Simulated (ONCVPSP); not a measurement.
# astatine: excitation energies, all-electron against ONCV

At, optimised norm-conserving Vanderbilt (ONCV), made with ONCVPSP 4.0.1 (LDA (Perdew-Zunger), fully relativistic). Core [Kr] 4d10 4f14, reference 5s2 5p6 5d10 6s2 6p3 (charge +2). Waves: 5s+6s: rc 1.30 bohr, ncon 3, nbas 7, qcut 11.7 1/bohr, 2 projectors; 5p+6p: rc 1.70 bohr, ncon 4, nbas 7, qcut 10.3 1/bohr, 2 projectors; 5d: rc 1.75 bohr, ncon 4, nbas 9, qcut 7.6 1/bohr, 1 projector; f scattering state at 0.43 Ha: rc 1.60 bohr, ncon 4, nbas 7, qcut 6.1 1/bohr, 3 projectors, debl 1.7 Ha. Local part: polynomial inside 1.15 bohr (lpopt 3, dvloc0 0 Ha). Core correction: Teter function fitted to the true core (icmod 2), fcfact 0.45.

Open shells are filled in proportion to 2j + 1.

Energies are relative to the spin-unpolarised reference configuration 5s2 5p6 5d10 6s2 6p3; without spin polarisation the order of configurations can differ from experiment.

| valence configuration | charge | ΔE all-electron (eV) | error AE − PS (meV) |
| --- | --- | --- | --- |
| 5s2 5p6 5d10 6s2 6p5 | 0 | -30.117 | -1.6 |
| 5s2 5p6 5d10 6s2 6p4 | +1 | -19.201 | -0.7 |
| 5s2 5p6 5d10 6s2 6p2 | +3 | 28.226 | -0.8 |
| 5s2 5p6 5d10 6s2 6p1 | +4 | 66.058 | -5.4 |

Cost: the ONCVPSP run behind this took 10 s of wall time on one thread (processor not recorded).
